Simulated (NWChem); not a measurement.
# C$_{2}$H$_{4}$AgF; SMILES of its parts C=C.[F][Ag]

```xyz
8

Ag     0.0000     0.0000     0.2297
F      0.0000     0.0000     2.1796
C      0.0000    -0.6840    -1.8758
C      0.0000     0.6840    -1.8758
H      0.9308    -1.2512    -1.9756
H     -0.9308    -1.2512    -1.9756
H     -0.9308     1.2512    -1.9756
H      0.9308     1.2512    -1.9756
```
Atoms are numbered in this order, from 1.

Results from NWChem. Structure relaxed at the PBE0/def2-SVP level. def2 effective core potentials on Ag; no spin-orbit coupling. Level PBE/def2-SVP: energy and gradient on several grids; changes count from the extra-fine grid, which is no exact limit either.

**Question.** Which is the coarsest grid (medium; coarse; fine; xcoarse; xfine) from which on the energy stays within 100 μHa and each gradient component within 200 μHa/bohr of xfine?

**Answer.** medium.
```json
[
 {"grid": "xcoarse", "size of the energy change (μHa)": "5000", "largest change of a gradient component (μHa/bohr)": "9000"},
 {"grid": "coarse", "size of the energy change (μHa)": "< 10", "largest change of a gradient component (μHa/bohr)": "1000"},
 {"grid": "medium", "size of the energy change (μHa)": "< 10", "largest change of a gradient component (μHa/bohr)": "70"},
 {"grid": "fine", "size of the energy change (μHa)": "< 10", "largest change of a gradient component (μHa/bohr)": "< 30"},
 {"grid": "xfine", "size of the energy change (μHa)": "< 10", "largest change of a gradient component (μHa/bohr)": "< 30"}
]
```
